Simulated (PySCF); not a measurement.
C8H8N2.
Cartesian coordinates in Å at the CAM-B3LYP/6-31G* level; atoms count from 1:
```xyz
18
C8H8N2 angstrom
C      2.342   -1.478    0.177
C      1.379   -0.569    0.255
C      0.464   -0.201   -0.888
C      0.629    1.278   -1.275
C     -0.979   -0.505   -0.529
C     -1.531    0.219    0.583
N     -1.922    0.833    1.482
C     -1.723   -1.399   -1.198
C     -3.081   -1.710   -0.884
N     -4.181   -1.982   -0.653
H      2.988   -1.694    1.022
H      2.527   -2.040   -0.734
H      1.220   -0.022    1.184
H      0.716   -0.826   -1.751
H      1.664    1.469   -1.567
H      0.386    1.933   -0.434
H     -0.024    1.541   -2.113
H     -1.289   -1.938   -2.035
```

Method: PySCF 2.14.0, CAM-B3LYP/6-31G* geometry optimisation, gas phase.

Take the most abundant isotopes and a rigid rotor. The values belong to one conformer with, in the numbering `[CH2:1]=[CH:2][C@H:3]([CH3:4])/[C:5]([C:6]#[N:7])=[CH:8]/[C:9]#[N:10]`, C1–C2–C3–C4 -118°, C2–C3–C5–C6 63°.

Task: What are A, B and C (cm⁻¹)?

Result: Ia = 246.53, Ib = 624.76, Ic = 694.15 u·Å²; 505379 MHz·u·Å²/I gives 2050, 808.9 and 728.1 MHz, that is A = 0.06838, B = 0.02698, C = 0.02429 cm⁻¹.

Task: Classify the top.

Result: An asymmetric top. Ray's parameter κ = (2B − A − C)/(A − C) = -0.878; −1 is the prolate and +1 the oblate limit.

Task: Is it planar, by Δ = Ic − Ia − Ib?

Result: Not planar: Δ = Ic − Ia − Ib = -177.14 u·Å². For a rigid frame Δ = −2 Σ m c², so Σ m c² = 88.57 u·Å² lies off the ab plane: 19.11 from hydrogen and 69.46 from heavier atoms. The atom farthest from that plane is 2.53 Å away.

Task: Give the other two planar moments, Paa and Pbb, and the rms extents of the mass along the axes.

Result: Paa = Σ m a² = (Ib + Ic − Ia)/2 = 536.18 and Pbb = Σ m b² = (Ia + Ic − Ib)/2 = 157.96 u·Å². With the mass M = 132.07 u, the rms extents √(P/M) along a, b and c are 2.01, 1.09, 0.82 Å.

Task: Which lines would a microwave search look for?

Result: The dipole components are |μa| = 4.83 D, |μb| = 2.96 D, |μc| = 2.14 D. The squared components, which scale the intensities, stand as 1.00 : 0.38 : 0.20 (a : b : c). Some lines, for components of 0.1 D or more:

```
type  branch         J(Ka,Kc)    MHz  lower level (cm⁻¹)
   c       Q  3(1,3) ← 3(0,3)   1056               0.307
   c       Q  1(1,1) ← 1(0,1)   1241               0.051
   b       Q  3(1,2) ← 3(0,3)   1541               0.307
   b       R  2(0,2) ← 1(1,1)   1829               0.093
   b       R  1(1,1) ← 0(0,0)   2778               0.000
   a       R  2(1,2) ← 1(1,1)   2993               0.093
   a       R  2(1,1) ← 1(1,0)   3155               0.095
   b       Q  3(2,1) ← 3(1,2)   3623               0.358
   b       Q  2(2,0) ← 2(1,1)   3727               0.201
   b       Q  3(2,2) ← 3(1,3)   4089               0.342
   b       R  2(1,2) ← 1(0,1)   4234               0.051
   a       R  3(1,3) ← 2(1,2)   4487               0.193
   a       R  3(1,2) ← 2(1,1)   4730               0.201
   c       R  3(2,2) ← 2(1,2)   8577               0.193
   b       R  3(3,1) ← 2(2,0)  11017               0.325
   b       R  3(3,0) ← 2(2,1)  11021               0.325
```

Task: Estimate the classical rotational partition function at 10 K, 25 K and 200 K.

Result: Point group C1, symmetry number σ = 1; q = (√π/σ)·√((kT/h)³/(ABC)), k/h = 20836.6 MHz/K: 4850 at 10 K, 19200 at 25 K, 434000 at 200 K.

Stationary, but not proved a minimum. Zero-point vibration and centrifugal distortion are left out. A rigid rotor knows nothing of internal rotation, which can split or shift real lines. Quadrupole hyperfine structure (14N) is left out.

Hardware: Intel Xeon Platinum 8488C, 4 threads, no GPU, shared host. Cost: 43 s wall, 4.0 min CPU, 1.2 GiB resident at most. These figures are those of the optimisation.
